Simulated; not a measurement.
Results of a calculation; reference values are marked as such.
Valence configurations of Rn2+. Code: a radial shooting solver on a logarithmic mesh with Libxc functionals. Model: scalar-relativistic Kohn-Sham, PBE, spin-unpolarised, spherical densities, point nucleus. Energies are relative to [Hg] 6p4; eigenvalues in eV.

| valence | E (eV) | e(4f) | e(5d) | e(6p) | e(6s) |
|---|---|---|---|---|---|
| [Hg] 6p4 | 0.000 | -236.70 | -66.069 | -24.955 | -40.534 |
| [Xe] 4f14 5d10 6s1.5 6p4.5 | 7.820 | -237.60 | -66.873 | -25.336 | -41.040 |
| [Xe] 4f14 5d9.5 6s2 6p4.5 | 20.999 | -240.33 | -68.650 | -25.724 | -41.726 |
| [Xe] 4f14 5d9 6s2 6p5 | 42.902 | -243.97 | -71.212 | -26.478 | -42.895 |
| [Xe] 4f14 5d8 6s2 6p6 | 89.411 | -251.29 | -76.281 | -27.946 | -45.177 |
| [Xe] 4f13.5 5d10 6s2 6p4.5 | 108.47 | -248.07 | -69.817 | -25.822 | -41.922 |
| [Xe] 4f13.5 5d9.5 6s1 6p6 | 147.55 | -253.49 | -73.953 | -27.299 | -44.054 |
| [Xe] 4f13.5 5d9 6s1.5 6p6 | 162.77 | -256.29 | -75.744 | -27.678 | -44.725 |
| [Xe] 4f13 5d10 6s2 6p5 | 222.23 | -259.59 | -73.604 | -26.679 | -43.298 |
| [Xe] 4f13 5d10 6s1 6p6 | 238.97 | -261.34 | -75.158 | -27.402 | -44.258 |

NIST lists [Hg] 6p4 as the ground configuration; this level of theory agrees among the configurations tried. The energies are those of spherical spin-averaged densities, not of single terms.

Run times: 10 timed runs behind this needed 0.16 to 0.17 s of wall time each (median 0.17 s), on one thread (processor not recorded).
